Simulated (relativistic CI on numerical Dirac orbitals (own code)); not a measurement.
## What each ingredient does to the levels of Fr³²⁺

Base calculation: Dirac-Coulomb-Breit CI, orbitals from a KLI potential per configuration, QED by a radiative potential, unscaled Slater integrals.

Configuration list (outside the closed core [Ar] 3d10): 4s2.4p6.4d10.4f9, 4s2.4p6.4d10.4f8.5s, 4s2.4p6.4d9.4f10, 4s2.4p6.4d10.4f7.5s2, 4s2.4p6.4d8.4f11, 4s2.4p6.4d10.4f8.5p, 4s2.4p5.4d10.4f10, 4s2.4p6.4d10.4f8.5d, 4s.4p6.4d10.4f10, 4p6.4d10.4f11, 4s.4p5.4d10.4f11. Levels of other configurations are missing.

Variants: (1) QED terms removed; (2) Breit term removed. Shifts of the energy above 4s2.4p6.4d10.4f9 6H°_15/2, in cm⁻¹, for the lowest level and the first level of each name with at least 55 % of one term (blank where a level changes its place among those of its configuration and J or its character, or is not in the variant):

```json
{"Level": "4s2.4p6.4d10.4f9 6H°_15/2", "Base": "0.0", "Δ(1)": "0.0", "Δ(2)": "0.0"}
{"Level": "4s2.4p6.4d10.4f9 6H°_13/2", "Base": "51775.2", "Δ(1)": "-234.9", "Δ(2)": "+1558.5"}
{"Level": "4s2.4p6.4d10.4f9 4M°_21/2", "Base": "100318.3", "Δ(1)": "-207.5", "Δ(2)": "+6051.2"}
{"Level": "4s2.4p6.4d10.4f9 4M°_19/2", "Base": "162257.5", "Δ(1)": "-445.5", "Δ(2)": "+7303.1"}
{"Level": "4s2.4p6.4d10.4f9 4P°_1/2", "Base": "164145.3", "Δ(1)": "-446.9", "Δ(2)": "+1481.5"}
```

At this charge energies of transitions that change n are usually good to better than 1 %, and those within a shell (Δn = 0) to a few per cent. Terms inside the open d or f shell come out 10 to 20 % too wide with unscaled integrals.

Ionisation energy from the two ground configurations alone: base 1251.29 eV. The NIST ASD value (theoretical) is 1250 eV.

LS names give the leading component of a level, which can be under half, so a name can repeat, a term be missing and a line seem to break the LS rules.

Time and hardware: 3 timed runs behind this took 12 to 14 s of wall time each, on one thread (processor not recorded).
